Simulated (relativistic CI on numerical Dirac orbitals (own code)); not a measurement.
# Np44+: q coefficients

Calculated at this level of theory: Dirac-Coulomb-Breit CI, separate exchange-only KLI orbitals for each configuration, derivatives by finite differences, unscaled Slater integrals, QED left out (own radial code, finite nucleus).

Configuration list (outside the closed core [Ar] 3d10 4p6 4d10): 4s2.4f3, 4s2.4f2.5s, 4s2.4f2.5p, 4s2.4f.5s2, 4s.4f4, 4s2.4f.5s.5p, 4s2.4f2.5d, 4s2.4f.5p2. Levels of other configurations are missing.

With x = (α/α₀)² − 1 an excitation energy changes as ω = ω₀ + qx; K = 2q/ω₀ is the relative enhancement. Terms are leading LS components, so labels can repeat.

Lowest level 4s2.4f3 4I°_9/2.

| Level | ω₀ (cm⁻¹) | q (cm⁻¹) |
| --- | --- | --- |
| 4s2.4f3 2D°_3/2 | 64432 | 2511 |
| 4s2.4f3 4G°_5/2 | 102454 | 9580 |
| 4s2.4f3 4I°_11/2 | 108176 | 114200 |
| 4s2.4f3 2G°_9/2 | 143107 | 109500 |
| 4s2.4f3 4I°_13/2 | 158964 | 125500 |
| 4s2.4f3 4F°_5/2 | 166685 | 114800 |
| 4s2.4f3 4S°_3/2 | 168200 | 116100 |
| 4s2.4f3 2G°_7/2 | 169198 | 114300 |
| 4s2.4f3 2K°_15/2 | 189509 | 122900 |
| 4s2.4f3 4G°_7/2 | 196341 | 121900 |
| 4s2.4f3 4D°_1/2 | 217830 | 115500 |
| 4s2.4f3 2H°_11/2 | 218110 | 118700 |
| 4s2.4f3 4D°_3/2 | 219692 | 114200 |
| 4s2.4f3 4D°_5/2 | 219899 | 110400 |
| 4s2.4f3 2H°_9/2 | 234722 | 140300 |
| 4s2.4f3 4I°_13/2 | 246805 | 214400 |
| 4s2.4f3 2H°_9/2 | 277921 | 221900 |
| 4s2.4f3 4I°_15/2 | 282633 | 226800 |
| 4s2.4f3 4F°_7/2 | 285320 | 226600 |
| 4s2.4f3 2H°_11/2 | 287379 | 221300 |
| 4s2.4f3 4S°_3/2 | 297359 | 226000 |
| 4s2.4f3 2D°_5/2 | 315155 | 229700 |
| 4s2.4f3 4D°_7/2 | 320422 | 168900 |

At this charge energies of transitions that change n are usually good to better than 1 %, and those within a shell (Δn = 0) to a few per cent.

Which transition from the lowest level has the largest |K|?

4s2.4f3 4I°_11/2 at 108176 cm⁻¹, K = 2.11.
